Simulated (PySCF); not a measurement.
Isomers of C7H13PSi, mass 156.052 u with the commonest isotopes. Computed with PBE0/pcSseg-1 in PySCF (dipole) on a GFN2-xTB geometry, gas phase. One conformer each, none proved a minimum here; rigid rotors.

Problem. Order these by dipole moment, smallest first.
A. `[CH3:1][CH2:2][p:3]1[cH:4][cH:5][c:6]([CH3:7])[c:8]1[SiH3:9]` with C1–C2–P3–C4 78°
B. `[CH:1]#[C:2][P:3]([CH:4]1[CH2:5][CH2:6]1)[SiH:7]([CH3:8])[CH3:9]` with C2–P3–C4–C5 -30°, C2–P3–Si7–C8 -177°
C. `[CH3:1][SiH2:2][P:3]1[CH:4]=[CH:5][CH:6]([CH3:7])[CH:8]=[CH:9]1` with C1–Si2–P3–C4 -49°, Si2–P3–C4–C5 126°, C4–C5–C6–C7 85°, C5–C6–C8–C9 36°, Si2–P3–C9–C8 -126°
D. `[SiH3:1][C:2]1=[CH:3][CH2:4][P:5]([CH:6]2[CH2:7][CH2:8]2)[CH2:9]1` with C4–P5–C6–C7 -169°, C2–C3–C4–P5 -14°, C3–C4–P5–C6 -78°, P5–C6–C7–C8 108°, C4–P5–C9–C2 -19°

Solution. D (0.92 D), B (1.20 D), A (1.52 D), C (1.72 D).

Problem. Order these by rotational constant C, largest first.
A. `[CH3:1][CH2:2][c:3]1[cH:4][c:5]([SiH3:6])[cH:7][p:8]1[CH3:9]` with C1–C2–C3–C4 105°
B. `[CH3:1][CH2:2][CH2:3][p:4]1[cH:5][cH:6][c:7]([SiH3:8])[cH:9]1` with C1–C2–C3–P4 174°, C2–C3–P4–C5 168°
C. `[CH3:1][SiH2:2][P:3]1[CH:4]=[CH:5][CH:6]([CH3:7])[CH:8]=[CH:9]1` with C1–Si2–P3–C4 -49°, Si2–P3–C4–C5 126°, C4–C5–C6–C7 85°, C5–C6–C8–C9 36°, Si2–P3–C9–C8 -126°
D. `[CH:1]#[C:2][P:3]([CH:4]1[CH2:5][CH2:6]1)[SiH:7]([CH3:8])[CH3:9]` with C2–P3–C4–C5 -30°, C2–P3–Si7–C8 -177°
E. `[CH2:1]=[CH:2][C:3]1=[C:4]([SiH3:5])[CH2:6][CH2:7][P:8]1[CH3:9]` with C1–C2–C3–C4 -179°, C3–C4–C6–C7 -14°, C4–C6–C7–P8 21°, C6–C7–P8–C9 78°, C2–C3–P8–C7 -170°
F. `[CH3:1][CH2:2][p:3]1[cH:4][cH:5][c:6]([CH3:7])[c:8]1[SiH3:9]` with C1–C2–P3–C4 78°
G. `[SiH3:1][C:2]1=[CH:3][CH2:4][P:5]([CH:6]2[CH2:7][CH2:8]2)[CH2:9]1` with C4–P5–C6–C7 -169°, C2–C3–C4–P5 -14°, C3–C4–P5–C6 -78°, P5–C6–C7–C8 108°, C4–P5–C9–C2 -19°

Solution. C (736.5 MHz), E (686.2 MHz), D (671.6 MHz), F (654.2 MHz), G (615.3 MHz), A (587.1 MHz), B (500.3 MHz).

Problem. Order these by rotational constant B, smallest first.
A. `[CH3:1][CH2:2][p:3]1[cH:4][cH:5][c:6]([CH3:7])[c:8]1[SiH3:9]` with C1–C2–P3–C4 78°
B. `[SiH3:1][C:2]1=[CH:3][CH2:4][P:5]([CH:6]2[CH2:7][CH2:8]2)[CH2:9]1` with C4–P5–C6–C7 -169°, C2–C3–C4–P5 -14°, C3–C4–P5–C6 -78°, P5–C6–C7–C8 108°, C4–P5–C9–C2 -19°
C. `[CH3:1][CH2:2][c:3]1[cH:4][c:5]([SiH3:6])[cH:7][p:8]1[CH3:9]` with C1–C2–C3–C4 105°
D. `[CH3:1][CH2:2][CH2:3][p:4]1[cH:5][cH:6][c:7]([SiH3:8])[cH:9]1` with C1–C2–C3–P4 174°, C2–C3–P4–C5 168°
E. `[CH:1]#[C:2][P:3]([CH:4]1[CH2:5][CH2:6]1)[SiH:7]([CH3:8])[CH3:9]` with C2–P3–C4–C5 -30°, C2–P3–Si7–C8 -177°
F. `[CH2:1]=[CH:2][C:3]1=[C:4]([SiH3:5])[CH2:6][CH2:7][P:8]1[CH3:9]` with C1–C2–C3–C4 -179°, C3–C4–C6–C7 -14°, C4–C6–C7–P8 21°, C6–C7–P8–C9 78°, C2–C3–P8–C7 -170°

Solution. D (572.9 MHz), B (681.2 MHz), C (747.0 MHz), E (886.3 MHz), A (927.1 MHz), F (999.7 MHz).

```tsv
SMILES	point group	Ia (u·Å²)	Ib (u·Å²)	Ic (u·Å²)	κ	μa (D)	μb (D)	μc (D)
C#CP(C1CC1)[SiH](C)C	C1	314.53	570.24	752.53	-0.54	0.20	0.57	1.04
CCp1ccc(C)c1[SiH3]	C1	316.20	545.09	772.52	-0.42	0.16	0.90	1.22
C=CC1=C([SiH3])CCP1C	C1	339.53	505.52	736.49	-0.22	0.30	0.77	0.81
CCc1cc([SiH3])cp1C	C1	283.06	676.53	860.87	-0.73	0.78	0.25	1.02
CCCp1ccc([SiH3])c1	C1	231.36	882.20	1010.12	-0.91	1.02	0.42	0.90
C[SiH2]P1C=CC(C)C=C1	Cs	217.76	680.37	686.15	-0.99	0.29	1.69	0.00
[SiH3]C1=CCP(C2CC2)C1	C1	233.60	741.89	821.32	-0.91	0.10	0.09	0.91
```

Timing: 7 timed runs behind this (PBE0/pcSseg-1 NMR shielding; inputs of 22 atoms) needed 40 s to 2.7 min of wall time each (median 84 s), on one thread of various Arm Neoverse processors (where recorded). Some hosts were shared with other jobs.
